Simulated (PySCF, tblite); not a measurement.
Isomers of C4H11P3, one GFN2-xTB conformer each. Single-point energies are computed at PBE0/pcSseg-1 (PySCF, gas phase, no added dispersion term), electronic only.

Task: Rank them by PBE0/pcSseg-1 energy, lowest first (kcal/mol).
A. `CC(C)(C)p1[pH][pH]1`
B. `[CH3:1][CH2:2][C@@H:3]([CH3:4])[p:5]1[pH:6][pH:7]1` with C1–C2–C3–C4 67°, C2–C3–P5–P6 149°
C. `[PH2:1][P:2]1[CH2:3][CH2:4][PH:5][CH2:6][CH2:7]1` with H–P1–P2–C3 177° and 85°, P1–P2–C3–C4 165°, P2–C3–C4–P5 -68°, C3–C4–P5–C6 52°, C4–P5–C6–C7 -52°

Result: B (0.0), A (0.9), C (10.1).

As drawn, the lowest has a three-membered ring, which the highest lacks. Neighbours under 2.5 kcal/mol apart (CC[C@@H](C)p1[pH][pH]1 and CC(C)(C)p1[pH][pH]1) can change places with a better method, another conformer or zero-point energy. GFN2-xTB itself gives, in the same order: 1.4, 0.0, 12.9. GFN2-xTB puts CC(C)(C)p1[pH][pH]1 lowest instead; measured from each level's own lowest isomer, the values differ by up to 2.8 kcal/mol (PP1CCPCC1: 12.9 against 10.1).

Task: Which frontier levels, dipoles and rotational constants go with these structures?

Result: 
```csv
SMILES,"HOMO (eV, PBE0/pcSseg-1)",LUMO (eV),dipole (D),"A, B, C (MHz)"
CC[C@@H](C)p1[pH][pH]1,-7.29,-0.56,0.68,"2467, 927.1, 783.3"
CC(C)(C)p1[pH][pH]1,-7.00,-0.47,1.89,"2362, 1096, 991.9"
PP1CCPCC1,-6.47,0.10,0.70,"3044, 884.1, 767.3"
```

Task: What happens when harmonic zero-point energies from GFN2-xTB frequencies are added?

Result: 
| SMILES | ZPE (kcal/mol) | electronic (kcal/mol) | with ZPE (kcal/mol) |
| --- | --- | --- | --- |
| CC[C@@H](C)p1[pH][pH]1 | 88.5 | 0.0 | 0.0 |
| CC(C)(C)p1[pH][pH]1 | 88.2 | 0.9 | 0.6 |
| PP1CCPCC1 | 86.4 | 10.1 | 8.0 |

The zero-point energies span 2.1 kcal/mol. The order is unchanged.

Wall-clock times with 18 atoms in the input, where recorded: PBE0/pcSseg-1 NMR shielding in PySCF (3 runs), 30 to 87 s each. They ran on one thread of Arm Neoverse N1 or Arm Neoverse V1 (where recorded). Each time covers all that its run computed. Some hosts were shared with other jobs, which can slow a run.
